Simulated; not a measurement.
A set of 12 reactions (group exchange), with CCSD(T)/CBS values in kJ/mol:

```tsv
reaction	ΔE
`F[C](F)(F)[GeH3]` + `F[SiH2][AlH2]` → `F[SiH]([AlH2])[GeH3]` + `FC(F)F`	-58.8
`[AlH2][Br]` + `FC#CF` → `FC#[C][AlH2]` + `FBr`	173.6
`CO[SiH](N)F` + `C/N=C/O` → `N[SiH](F)/N=C/O` + `COC`	63.2
`F[SiH2]P[SiH3]` + `[NH2][SnH2][OH]` → `[NH2][SnH]([OH])[SiH2]F` + `[SiH3]P`	6.0
`[OH][Al]([F])[F]` + `BC` → `C[BH][Al]([OH])[F]` + H–F	199.6
`C=C[SiH](F)[GeH3]` + `CCOC=O` → `C=CC(=O)OCC` + `F[SiH2][GeH3]`	11.0
`[SiH3][CH2][AlH][SiH2]Cl` + `C=C` → `C=[CH][AlH][SiH2]Cl` + `C[SiH3]`	0.6
`CC#[C][GeH2][OH]` + `CCCS` → `[OH][GeH2][SH]` + `CC#CCCC`	-58.1
`CCCCC` + `C[O][AlH][SH]` → `C[CH2][Al]([SH])[O]C` + `CCC`	-32.3
`OC(F)[SeH]` + `[SiH3][TeH]` → `[SeH][SiH2][TeH]` + `OCF`	-110.1
`O[SiH2]C(F)Br` + `F[SiH]1CO1` → `O[SiH2][SiH]1CO1` + `FC(F)Br`	192.5
`CC(S)BO` + CH₄ → `CBO` + `CCS`	1.8
```

Gas-phase electronic energies from the program, PBE0-D4/def2-TZVP geometries. CCSD(T)/CBS adds triple-zeta CCSD(T) − MP2 to the extrapolated MP2 energy (def2 sets, frozen cores). This one scheme is used for every species. Double bonds are as drawn, so ΔE can hold a change between cis and trans. Functionals use def2-TZVPP. B3LYP here is the variant with VWN-RPA as its local correlation; programs differ in this. Elements past krypton have def2 core potentials. For Br, Ge, Se, Sn, Te outer-core shells are correlated without core-valence functions, which leaves a few kJ/mol of doubt a bond. Scalar relativity is left out up to krypton. One conformer a species, not always the lowest. Close contacts that the SMILES don't draw, and that count in the energies: Cl···Al 2.50 Å in `[SiH3][CH2][AlH][SiH2]Cl`.

Give the mean, mean absolute and largest difference (level minus CCSD(T)/CBS, kJ/mol) for: PBE-D4, r2SCAN-D4, PBE0-D4, r2SCAN, PBE0, B3LYP, MP2/def2-TZVPP, CCSD(T)/def2-TZVPP, HF/def2-QZVPP, MP2/def2-QZVPP, SCS-MP2/def2-QZVPP, HF/CBS(def2), MP2/CBS(def2), CCSD/CBS(def2). (Estimate.)

Computed: 
```json
{"level": "PBE-D4", "mean": "-6.8", "mean absolute": "9.7", "largest": "-40.2"}
{"level": "r2SCAN-D4", "mean": "-2.0", "mean absolute": "5.2", "largest": "-20.8"}
{"level": "PBE0-D4", "mean": "-4.8", "mean absolute": "7.4", "largest": "-30.0"}
{"level": "r2SCAN", "mean": "-2.1", "mean absolute": "5.0", "largest": "-20.6"}
{"level": "PBE0", "mean": "-5.2", "mean absolute": "7.7", "largest": "-29.7"}
{"level": "B3LYP", "mean": "-4.1", "mean absolute": "7.2", "largest": "-13.1"}
{"level": "MP2/def2-TZVPP", "mean": "2.4", "mean absolute": "2.7", "largest": "9.1"}
{"level": "CCSD(T)/def2-TZVPP", "mean": "0.1", "mean absolute": "2.1", "largest": "-7.2"}
{"level": "HF/def2-QZVPP", "mean": "0.4", "mean absolute": "10.7", "largest": "-29.2"}
{"level": "MP2/def2-QZVPP", "mean": "2.4", "mean absolute": "3.4", "largest": "10.1"}
{"level": "SCS-MP2/def2-QZVPP", "mean": "1.9", "mean absolute": "3.6", "largest": "12.8"}
{"level": "HF/CBS(def2)", "mean": "0.4", "mean absolute": "10.7", "largest": "-29.3"}
{"level": "MP2/CBS(def2)", "mean": "2.3", "mean absolute": "4.1", "largest": "12.2"}
{"level": "CCSD/CBS(def2)", "mean": "0.3", "mean absolute": "2.4", "largest": "6.0"}
```

The largest T1 diagnostic in the set is 0.014, for `O[SiH2][SiH]1CO1` (customary mark 0.02).

CCSD(T)/CBS is a level of theory with its own doubt, and the functionals carry their triple-zeta basis error, so these figures describe this set and don't rank the functionals.

Wall times of runs on species here (2 to 17 atoms): PBE-D4/def2-TZVPP single point (48 runs), 0.2 to 9 s each on 2 to 4 threads, plus one NVIDIA H100 GPU for 5 of the runs; PBE0-D4/def2-TZVPP single point (48 runs), 0.15 to 12 s each on 2 to 4 threads, plus one NVIDIA H100 GPU for 5 of the runs; CCSD(T)/def2-QZVPP single point (10 runs), 0.75 s to 2.6 min each on 2 to 4 threads, plus one NVIDIA H100 GPU for 6 of the runs; MP2/def2-QZVPP single point (37 runs), 2.9 to 69 s each on 2 to 4 threads, plus one NVIDIA H100 GPU for 5 of the runs; CCSD(T)/def2-TZVPP single point (48 runs), 0.25 s to 17 min each on 2 to 4 threads, plus one NVIDIA H100 GPU for 7 of the runs; PBE0-D4/def2-TZVP vibrational analysis (35 runs), 1.2 s to 5.5 min each on 2 to 4 threads, plus one NVIDIA H100 GPU for 2 of the runs. They ran on various AMD EPYC, Arm Neoverse and Intel Xeon processors (where recorded). Some hosts and some GPUs were shared, so the times are rough. The program was a development build.
